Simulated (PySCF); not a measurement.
Simulated outer-valence photoelectron spectrum of `BC1CC1`. Level of theory: EOM-IP-CCSD/aug-cc-pVDZ in PySCF, restricted Hartree–Fock reference, frozen core, non-relativistic, gas phase, PBE0-D3(BJ)/def2-SVP geometry.

Each root has a Gaussian of 0.8 eV full width with its one-hole share as area; cross sections and vibrations are left out, and the highest printed point is 100.

```tsv
ionisation energy (eV)	intensity
9.6	1
9.8	3
10.0	12
10.2	34
10.4	68
10.6	97
10.8	100
11.0	77
11.2	53
11.4	46
11.6	52
11.8	54
12.0	47
12.2	44
12.4	54
12.6	71
12.8	82
13.0	80
13.2	63
13.4	39
13.6	19
13.8	7
14.0	3
14.2	7
14.4	18
14.6	36
14.8	49
15.0	49
15.2	34
15.4	19
15.6	14
15.8	23
16.0	40
16.2	51
16.4	46
16.6	32
16.8	22
17.0	26
17.2	40
17.4	50
17.6	44
17.8	28
18.0	12
18.2	4
18.4	1
18.6	0
```

Task: Where are the maxima, and how many lines lie under the curve?

Result: 6 maxima, at 10.7, 11.7, 12.9, 14.9, 16.2 and 17.4 eV, from 8 lines. At this width some lines have no maximum of their own.

Task: List the lines with their holes.

Result: 
```
E (eV)  leading hole (HF orbital)  area  Koopmans (eV)
 10.65                     HOMO-1  0.96          11.38
 10.78                       HOMO  0.96          11.34
 11.74                     HOMO-2  0.96          12.64
 12.64                     HOMO-3  0.95          13.56
 13.10                     HOMO-4  0.96          14.03
 14.89                     HOMO-5  0.94          16.05
 16.24                     HOMO-6  0.94          17.56
 17.43                     HOMO-7  0.92          19.03
```

The widest gap, 1.79 eV, lies between 13.10 and 14.89 eV. Only orbitals with −ε under 21 eV, eight at most, were ionised, so the high end of the curve may lack lines.

One conformer stands for the species.

The PySCF run behind this (11 atoms in its input) needed 3.6 min of wall time on one thread of Arm Neoverse V1, with a peak memory of 2.9 GiB. The host was shared with other jobs.
